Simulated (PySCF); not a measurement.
Screening by computed properties: pick the candidate that meets the target.

All species are isolated and taken at one optimised geometry, non-relativistic unless stated; the electronic structure was computed with PySCF and density fitting.

Dipoles, sizes and rotational constants follow the conformer. The torsions of the flexible species, by atom-mapped SMILES:
- `[CH3:1][CH2:2][P:3]([CH3:4])[CH2:5][CH2:6][PH2:7]`: C1–C2–P3–C4 -77°, C2–P3–C5–C6 -80°, P3–C5–C6–P7 -178°, H–P7–C6–C5 168°, H–P7–C6–C5 75°
- `[CH3:1][PH:2][CH2:3][CH2:4][P:5]([CH3:6])[CH3:7]`: C1–P2–C3–C4 -74°, P2–C3–C4–P5 -24°, C3–C4–P5–C6 -174°
- `[H]/[N:1]=[C:2](\[CH2:3][C:4]#[C:5][SiH3:6])[C:7]([Cl:8])([Cl:9])[Cl:10]`: N1–C2–C3–C4 1°, N1–C2–C7–Cl8 119°
- `[CH3:1][O:2][c:3]1[cH:4][c:5]([C:6](=[O:7])[F:8])[cH:9][cH:10][c:11]1[CH3:12]`: C1–O2–C3–C4 0°, C4–C5–C6–O7 0°
- `[CH2:1]=[C:2]([S:3][SiH3:4])[Si@H:5]([CH3:6])[SiH2:7][NH2:8]`: C1–C2–S3–Si4 -11°, C1–C2–Si5–C6 19°, C2–Si5–Si7–N8 129°, H–N8–Si7–Si5 -175°, H–N8–Si7–Si5 47°

Task: Wanted: dipole moment above 3 D (PBE0/pcSseg-1) and HOMO energy below -6.8 eV (PBE0/pcSseg-1), at GFN2-xTB geometries. Which candidate meets both?
A. `COc1cc(C(=O)F)ccc1C`
B. `[H]/N=C(\CC#C[SiH3])C(Cl)(Cl)Cl`
C. `CCP(C)CCP`
D. `CPCCP(C)C`

Result: A. Computed values:
```csv
species,dipole moment,HOMO energy
CCP(C)CCP,0.74 D,-6.59 eV
CPCCP(C)C,1.58 D,-5.74 eV
[H]/N=C(\CC#C[SiH3])C(Cl)(Cl)Cl,2.73 D,-8.25 eV
COc1cc(C(=O)F)ccc1C,4.10 D,-6.97 eV
```

Task: Wanted: smallest rotational constant between 0.35 GHz and 0.8 GHz (GFN2-xTB) and HOMO–LUMO gap below 7 eV (PBE0/pcSseg-1), at GFN2-xTB geometries. Which candidate meets both?
A. `C=C(S[SiH3])[Si@H](C)[SiH2]N`
B. `CCP(C)CCP`
C. `[H]/N=C(\CC#C[SiH3])C(Cl)(Cl)Cl`
D. `C(PC)CP(C)C`

Result: A. Computed values:
```
                        species  smallest rotational constant  HOMO–LUMO gap
[H]/N=C(\CC#C[SiH3])C(Cl)(Cl)Cl                     0.288 GHz        6.86 eV
   C=C(S[SiH3])[Si@H](C)[SiH2]N                     0.414 GHz        6.03 eV
                      CCP(C)CCP                     0.624 GHz        7.11 eV
                    C(PC)CP(C)C                     1.073 GHz        6.26 eV
```

Run times: 5 timed runs behind this (PBE0/pcSseg-1 NMR shielding; inputs of 16 to 21 atoms) needed 36 s to 2.7 min of wall time each (median 60 s), on one thread of Arm Neoverse V1 or Arm Neoverse V2 (where recorded). Some hosts were shared with other jobs, which can slow a run.
